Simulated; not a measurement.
Input (B3LYP-D3(BJ)/def2-TZVP):

Input:
```yaml
crystal:
  periodic: [false, false, false]
  atoms:
    - {symbol: Zn, position_ang: [-0.94820615, -0.74546740, -0.75888889]}
    - {symbol: O, position_ang: [0.38219265, -0.10846900, 0.31087475]}
    - {symbol: H, position_ang: [0.52410578, 0.81501465, 0.51179522]}
basis:
  gaussian:
    orbitals: def2-TZVP
hamiltonian:
  xc: b3lyp
  dispersion: d3bj
magnetization: {spin_polarized: true, initial_magnetization: 1}
relax: {f_tol: 0.002, max_steps: 150}
```

Output:

```
Functional definition: B3LYP
integrals: 0.02 GiB planned
720 factors; their error is unknown
mean field: 0.31 GiB planned
mean field evaluation 1: about -50476.4611 eV, gradient 5.0e1 eV
mean field evaluation 2: about -50359.8414 eV, gradient 1.4e2 eV
mean field evaluation 4: about -50484.1397 eV, gradient 2.0e1 eV
mean field evaluation 8: about -50484.7466 eV, gradient 5.5e-2 eV
mean field evaluation 16: about -50484.8136 eV, gradient 8.3e-5 eV
mean field -50484.81358627 eV, -1855.2826794596 hartree, gradient 8.3e-5 eV, S^2 0.752673; 0 other end points of the search recorded, 0 dependent functions left out
the calculation of the forces begins
reference -50484.81376940 eV, -1855.2826861895 hartree; 20, 19 occupied and 65, 66 virtual orbitals, 720 factors
relax step   1: F+E_penalty+E_count = -50484.86371042 eV  Δ(F+E_penalty+E_count) = +0.000e0 eV  max|allowed force component| = 4.616e-1 eV/Å  Δτ_max = 0.0000 Å  (31 SCF iters, accepted)
these checks for a lower state are left out or cut short: starts, cluster_reference, orbital_swaps, neighbouring_geometries, increment
integrals: 0.02 GiB planned
720 factors; their error is unknown
mean field: 0.31 GiB planned
mean field -50484.82477027 eV, -1855.2830904640 hartree, gradient 8.1e-6 eV, S^2 0.752758; 0 other end points of the search recorded, 0 dependent functions left out
the calculation of the forces begins
reference -50484.82495327 eV, -1855.2830971892 hartree; 20, 19 occupied and 65, 66 virtual orbitals, 720 factors
relax step   2: F+E_penalty+E_count = -50484.87489181 eV  Δ(F+E_penalty+E_count) = -1.118e-2 eV  max|allowed force component| = 2.798e-1 eV/Å  Δτ_max = 0.0161 Å  (34 SCF iters, accepted)
these checks for a lower state are left out or cut short: starts, cluster_reference, orbital_swaps, neighbouring_geometries, increment
integrals: 0.02 GiB planned
720 factors; their error is unknown
mean field: 0.31 GiB planned
mean field evaluation 32: about -50484.8350 eV, gradient 1.1e-5 eV
mean field -50484.83496928 eV, -1855.2834652708 hartree, gradient 1.1e-5 eV, S^2 0.753317; 0 other end points of the search recorded, 0 dependent functions left out
the calculation of the forces begins
reference -50484.83515192 eV, -1855.2834719828 hartree; 20, 19 occupied and 65, 66 virtual orbitals, 720 factors
relax step   3: F+E_penalty+E_count = -50484.88476361 eV  Δ(F+E_penalty+E_count) = -9.872e-3 eV  max|allowed force component| = 6.407e-1 eV/Å  Δτ_max = 0.0974 Å  (36 SCF iters, accepted)
these checks for a lower state are left out or cut short: starts, cluster_reference, orbital_swaps, neighbouring_geometries, increment
integrals: 0.02 GiB planned
720 factors; their error is unknown
mean field: 0.31 GiB planned
mean field -50484.84397411 eV, -1855.2837961923 hartree, gradient 2.6e-5 eV, S^2 0.753192; 0 other end points of the search recorded, 0 dependent functions left out
the calculation of the forces begins
reference -50484.84415686 eV, -1855.2838029083 hartree; 20, 19 occupied and 65, 66 virtual orbitals, 720 factors
relax step   4: F+E_penalty+E_count = -50484.89409226 eV  Δ(F+E_penalty+E_count) = -9.329e-3 eV  max|allowed force component| = 1.659e-1 eV/Å  Δτ_max = 0.0369 Å  (35 SCF iters, accepted)
these checks for a lower state are left out or cut short: starts, cluster_reference, orbital_swaps, neighbouring_geometries, increment
integrals: 0.02 GiB planned
720 factors; their error is unknown
mean field: 0.31 GiB planned
mean field -50484.84452019 eV, -1855.2838162604 hartree, gradient 7.4e-6 eV, S^2 0.753117; 0 other end points of the search recorded, 0 dependent functions left out
the calculation of the forces begins
reference -50484.84470287 eV, -1855.2838229735 hartree; 20, 19 occupied and 65, 66 virtual orbitals, 720 factors
relax step   5: F+E_penalty+E_count = -50484.89451780 eV  Δ(F+E_penalty+E_count) = -4.255e-4 eV  max|allowed force component| = 2.317e-2 eV/Å  Δτ_max = 0.0054 Å  (35 SCF iters, accepted)
these checks for a lower state are left out or cut short: starts, cluster_reference, orbital_swaps, neighbouring_geometries, increment
integrals: 0.02 GiB planned
720 factors; their error is unknown
mean field: 0.31 GiB planned
mean field -50484.84452014 eV, -1855.2838162583 hartree, gradient 1.7e-5 eV, S^2 0.753141; 0 other end points of the search recorded, 0 dependent functions left out
the calculation of the forces begins
reference -50484.84470283 eV, -1855.2838229721 hartree; 20, 19 occupied and 65, 66 virtual orbitals, 720 factors
relax step   6: F+E_penalty+E_count = -50484.89455130 eV  Δ(F+E_penalty+E_count) = -3.350e-5 eV  max|allowed force component| = 6.136e-3 eV/Å  Δτ_max = 0.0014 Å  (27 SCF iters, accepted)
these checks for a lower state are left out or cut short: starts, cluster_reference, orbital_swaps, neighbouring_geometries, increment
integrals: 0.02 GiB planned
720 factors; their error is unknown
mean field: 0.31 GiB planned
mean field -50484.84452304 eV, -1855.2838163649 hartree, gradient 1.8e-5 eV, S^2 0.753139; 0 other end points of the search recorded, 0 dependent functions left out
the calculation of the forces begins
reference -50484.84470573 eV, -1855.2838230787 hartree; 20, 19 occupied and 65, 66 virtual orbitals, 720 factors
relax step   7: F+E_penalty+E_count = -50484.89455180 eV  Δ(F+E_penalty+E_count) = -5.026e-7 eV  max|allowed force component| = 2.066e-5 eV/Å  Δτ_max = 0.0001 Å  (23 SCF iters, accepted)
integrals: 0.02 GiB planned
720 factors; their error is unknown
mean field: 0.31 GiB planned
mean field evaluation 64: about -50476.4557 eV, gradient 5.0e1 eV
mean field -50484.84452304 eV, -1855.2838163649 hartree, gradient 3.1e-5 eV, S^2 0.753139; 1 other end points of the search recorded, 0 dependent functions left out
the calculation of the forces begins
reference -50484.84470573 eV, -1855.2838230787 hartree; 20, 19 occupied and 65, 66 virtual orbitals, 720 factors
Total energy: -50484.89473449 eV, -1855.2856616018 hartree
Atom 0 at    -0.940796    -0.699747    -0.748651 Å, force     0.000002     0.000005     0.000002 eV/Å
Atom 1 at     0.436182    -0.148355     0.347617 Å, force     0.000006     0.000016     0.000006 eV/Å
Atom 2 at     0.462706     0.809180     0.464815 Å, force    -0.000008    -0.000021    -0.000008 eV/Å
Dipole moment:    -0.319098     0.138395    -0.227039 e Å
```

The spin state was set by rule; other spins were not relaxed.
